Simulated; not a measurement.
Species: Np22+. Configuration: [Xe] 4f14 5d3. Calculated with a radial shooting solver on a logarithmic mesh with Libxc functionals: scalar-relativistic Kohn-Sham, PBEsol, spin-polarised, spherical densities, finite nucleus; open shells are filled with parallel spins first (spin-orbit coupling, left out, can overturn this in heavy ions); Fermi nuclear charge, rms radius 5.7436 fm.

Normalised radial functions P(r) = r R(r), r in bohr:

| r | 4f up | 4f down | 5s up |
|---|---|---|---|
| 0.002048 | 0.0000 | 0.0000 | 0.2409 |
| 0.00303 | 0.0000 | 0.0000 | 0.2833 |
| 0.004521 | 0.0000 | 0.0000 | 0.3097 |
| 0.006744 | 0.0001 | 0.0001 | 0.2938 |
| 0.01006 | 0.0004 | 0.0004 | 0.2010 |
| 0.01501 | 0.0017 | 0.0017 | 0.0042 |
| 0.02239 | 0.0070 | 0.0070 | -0.2683 |
| 0.0334 | 0.0264 | 0.0264 | -0.4605 |
| 0.04983 | 0.0905 | 0.0906 | -0.2990 |
| 0.07434 | 0.2702 | 0.2704 | 0.2884 |
| 0.1109 | 0.6675 | 0.6681 | 0.6520 |
| 0.1654 | 1.2786 | 1.2797 | -0.0705 |
| 0.2468 | 1.7613 | 1.7624 | -0.9292 |
| 0.3682 | 1.6028 | 1.6038 | 0.0399 |
| 0.5493 | 0.8704 | 0.8688 | 1.4816 |
| 0.8195 | 0.2365 | 0.2337 | 1.0816 |
| 1.222 | 0.0230 | 0.0225 | 0.2067 |
| 1.824 | 0.0005 | 0.0005 | 0.0077 |

4f up: eigenvalue -888.68 eV, 0 radial nodes, <r> = 0.342 bohr, 90 % of the charge inside 0.527 bohr. 4f down: eigenvalue -887.70 eV, 0 radial nodes, <r> = 0.342 bohr, 90 % of the charge inside 0.526 bohr. 5s up: eigenvalue -791.64 eV, 4 radial nodes at r = 0.0151, 0.0624, 0.161, 0.365 bohr, <r> = 0.628 bohr, 90 % of the charge inside 0.879 bohr.

Run time: the run behind this needed 0.25 s of wall time on one thread (processor not recorded).
